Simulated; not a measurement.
Reactions of `CB(N)B(O)Cl`.

Calculated with an electronic-structure code (gas phase, PBE0-D4/def2-TZVP geometries, no zero-point term in ΔE). CCSD(T)/CBS is the MP2 limit (def2-TZVPP, def2-QZVPP) plus CCSD(T) − MP2 in def2-TZVPP, frozen cores. This one scheme is used for every species. DFT in def2-TZVPP. B3LYP here is the variant with VWN-RPA as its local correlation; programs differ in this. For Br outer-core shells are correlated without core-valence functions, which leaves a few kJ/mol of doubt a bond. Scalar relativity is left out up to krypton. One conformer a species, not always the lowest.

```
                                                               reaction  r2SCAN-D4 (eV)  B3LYP-D4 (eV)  CCSD(T)/CBS(def2) (eV)
                `CB(N)B(O)Cl` + `O[SiH2]O` → `CB(N)[SiH2]O` + `OB(O)Cl`           -0.06          -0.04                    0.02
      `CB(N)B(O)Cl` + `O[SiH2][SiH3]` → `OB(O)Cl` + `CB(N)[SiH2][SiH3]`           -0.62          -0.56                   -0.54
                            `CB(N)B(O)Cl` + `C=N` → `N=CB(O)Cl` + `CBN`           -0.29          -0.28                   -0.26
                        `CB(N)B(O)Cl` + `FCCl` → `CB(N)Cl` + `OB(Cl)CF`           -1.57          -1.53                   -1.54
`CB(N)B(O)Cl` + `C=CO[SiH2][SiH3]` → `CB(N)[SiH2][SiH3]` + `C=COB(O)Cl`           -0.57          -0.50                   -0.50
                             `CB(N)B(O)Cl` + CH₃SH → `CSB(C)N` + `OBCl`           -0.90          -0.85                   -0.86
                               `CB(N)B(O)Cl` + HBr → `CB(N)Br` + `OBCl`           -1.10          -1.06                   -1.09
          `CB(N)B(O)Cl` + `O=C/C=C\O` → `O[B-]1(Cl)OC=CC=[O+]1` + `CBN`           -1.42          -1.38                   -1.40
                      `CB(N)B(O)Cl` + silanol → `CB(N)O[SiH3]` + `OBCl`           -1.44          -1.46                   -1.42
                                `CB(N)B(O)Cl` + NH₃ → `CB(N)N` + `OBCl`           -1.07          -1.08                   -1.04
```

Largest T1 diagnostic: 0.018, for `O=C/C=C\O`.

Wall-clock times of runs on species here (2 to 15 atoms): PBE0-D4/def2-TZVPP single point (25 runs), 0.35 to 10 s each; r2SCAN-D4/def2-TZVPP single point (25 runs), 0.65 to 17 s each; PBE0-D4/def2-TZVP relaxation (24 runs), 2.4 to 94 s each; PBE0-D4/def2-TZVP vibrational analysis (21 runs), 3.5 s to 4 min each. They ran on 2 to 8 threads of various AMD EPYC, Arm Neoverse and Intel Xeon processors (where recorded). Some hosts were shared, so the times are rough. The program was a development build.
